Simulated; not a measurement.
Species: Rb30+. Configuration: [He] 2s1 2p3 3p1 (not the ground configuration).

All-electron calculation, scalar-relativistic Kohn-Sham, PBE, spin-polarised, spherical densities, finite nucleus; open shells are filled with parallel spins first (spin-orbit coupling, left out, can overturn this in heavy ions); Fermi nuclear charge, rms radius 4.2036 fm. Program: a radial shooting solver on a logarithmic mesh with Libxc functionals.

Energy parts (hartree):
| part | energy |
|---|---|
| total | -2023.43819 |
| kinetic | 2086.17521 |
| electron-nucleus | -4246.85325 |
| Hartree | 181.93240 |
| exchange-correlation | -44.69255 |

Orbitals (lengths in bohr, moments of r in powers of bohr; r(max) is where P^2 peaks; r(90%) holds 90 % of the orbital's charge):
orbital  occ.  eigenvalue (hartree)     <r^2>   r(max)  <1/r>  r(90%)
1s up       1             -629.8221  0.002173  0.02625  37.95  0.0718
1s down     1             -628.4967  0.002165  0.02624  37.99  0.0717
2s up       1             -139.6128   0.03314   0.1446  8.965   0.258
2p up       3             -133.4978   0.02529   0.1143  8.727   0.233
3s up       0             -57.93590    0.1784   0.3787  3.770   0.573
3p up       1             -55.98159    0.1645   0.3586  3.688   0.557
3d up       0             -53.96799    0.1217   0.2773  3.604   0.493

The highest occupied level is 3p up at -1523.3 eV. The configuration is held as typed, so some empty levels lie below it. Spin moment in Bohr magnetons: 5.

Timing: the run behind this took 0.05 s of wall time on one thread (processor not recorded).
